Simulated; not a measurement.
**FH3NOSi−: structure from calculated spectroscopic constants**

These gas-phase data were calculated for one isomer of FH3NOSi− at B3LYP-D3(BJ)/def2-SVPD (harmonic, unscaled wavenumbers; equilibrium rotational constants with average atomic masses):

| Property | Result |
| --- | --- |
| rotational constants | 7.202, 6.233, 3.79 GHz |
| all wavenumbers above 1500 cm⁻¹ | 3838, 3589, 2091 |

Candidates:

(1) `[NH-][Si@@H](O)F`, a singlet
(2) `N[Si@H]([O-])F`, a singlet

Assign the data to one candidate and say why.

Candidate (1). 1 mode lies between 3250 and 3800 cm⁻¹, one for each N–H bond, while (2) has 2.

The same quantities for all candidates:

```tsv
	rotational constants (GHz)	wavenumbers above 1500 cm⁻¹	E above the lowest, B3LYP-D3(BJ)/def2-SVPD (kcal/mol)
(1)	7.202, 6.233, 3.79	3838, 3589, 2091	15.4
(2)	6.872, 6.426, 3.757	3623, 3525, 2096, 1533	0.0
```

Each candidate is one conformer. Programs: an electronic-structure code.

Time and hardware: 4 timed runs behind this (inputs of 7 atoms) took 8.4 to 26 s of wall time each, on 2 threads of AMD EPYC 9R45 (Zen 5). The hosts were shared, and the program was a development build.
